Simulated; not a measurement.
The numbers below are computed, except where a source is named.
Trend from Ac+ to Lr+: ionisation energy by Delta-SCF between NIST ground configurations, and size. Code: a radial shooting solver on a logarithmic mesh with Libxc functionals. Model: scalar-relativistic Kohn-Sham, r2SCAN, spin-unpolarised, spherical densities, finite nucleus; meta-GGA in the generalised Kohn-Sham scheme; Fermi nuclear charge, rms radius of each element as measured or else 0.836 A^(1/3) + 0.57 fm.

Ac+: configuration [Rn] 7s2; IE (eV) 11.818; NIST (eV) 11.75; kind semi-emp.; -e(HOMO) (eV) 9.273 (7s); outermost 7s; <r> outermost (bohr) 3.98
Th+: configuration [Rn] 6d1 7s2; IE (eV) 11.920; NIST (eV) 12.1; kind exp.; -e(HOMO) (eV) 9.405 (6d); outermost 7s; <r> outermost (bohr) 3.75
Pa+: configuration [Rn] 5f2 7s2; IE (eV) 12.717; NIST (eV) 11.9; kind semi-emp.; -e(HOMO) (eV) 9.214 (5f); outermost 7s; <r> outermost (bohr) 3.81
U+: configuration [Rn] 5f3 7s2; IE (eV) 11.785; NIST (eV) 11.6; kind exp.; -e(HOMO) (eV) 9.947 (7s); outermost 7s; <r> outermost (bohr) 3.74
Np+: configuration [Rn] 5f4 6d1 7s1; IE (eV) 9.580; NIST (eV) 11.5; kind semi-emp.; -e(HOMO) (eV) 7.754 (6d); outermost 7s; <r> outermost (bohr) 3.75
Pu+: configuration [Rn] 5f6 7s1; IE (eV) 11.210; NIST (eV) 11.5; kind semi-emp.; -e(HOMO) (eV) 7.917 (5f); outermost 7s; <r> outermost (bohr) 3.84
Am+: configuration [Rn] 5f7 7s1; IE (eV) 11.358; NIST (eV) 11.7; kind semi-emp.; -e(HOMO) (eV) 8.658 (5f); outermost 7s; <r> outermost (bohr) 3.79
Cm+: configuration [Rn] 5f7 7s2; IE (eV) 9.292; NIST (eV) 12.4; kind semi-emp.; -e(HOMO) (eV) 10.557 (7s); outermost 7s; <r> outermost (bohr) 3.51
Bk+: configuration [Rn] 5f9 7s1; IE (eV) 11.646; NIST (eV) 11.9; kind semi-emp.; -e(HOMO) (eV) 9.032 (7s); outermost 7s; <r> outermost (bohr) 3.70
Cf+: configuration [Rn] 5f10 7s1; IE (eV) 11.788; NIST (eV) 12.0; kind semi-emp.; -e(HOMO) (eV) 9.138 (7s); outermost 7s; <r> outermost (bohr) 3.65
Es+: configuration [Rn] 5f11 7s1; IE (eV) 11.930; NIST (eV) 12.2; kind semi-emp.; -e(HOMO) (eV) 9.245 (7s); outermost 7s; <r> outermost (bohr) 3.60
Fm+: configuration [Rn] 5f12 7s1; IE (eV) 12.073; NIST (eV) 12.4; kind semi-emp.; -e(HOMO) (eV) 9.352 (7s); outermost 7s; <r> outermost (bohr) 3.56
Md+: configuration [Rn] 5f13 7s1; IE (eV) 12.218; NIST (eV) 12.4; kind semi-emp.; -e(HOMO) (eV) 9.460 (7s); outermost 7s; <r> outermost (bohr) 3.52
No+: configuration [Rn] 5f14 7s1; IE (eV) 12.365; NIST (eV) 12.93; kind theory; -e(HOMO) (eV) 9.570 (7s); outermost 7s; <r> outermost (bohr) 3.47
Lr+: configuration [Rn] 5f14 7s2; IE (eV) 14.711; NIST (eV) 14.54; kind theory; -e(HOMO) (eV) 11.528 (7s); outermost 7s; <r> outermost (bohr) 3.21

Reference values: NIST Atomic Spectra Database (exp. = measured, semi-emp. = semi-empirical, theory = theoretical value adopted there). Spin polarisation and multiplet splitting are left out, so open shells lie too high by an amount that depends on their filling. Spin-orbit splitting is averaged out at the scalar-relativistic level.

Beside tabulated values, note that spin-unpolarised runs miss the spin-polarisation part of the exchange energy of open shells, and scalar-relativistic runs lack spin-orbit coupling.

Timing: 30 timed runs behind this took 0.13 to 0.18 s of wall time each (median 0.16 s), on one thread (processor not recorded).
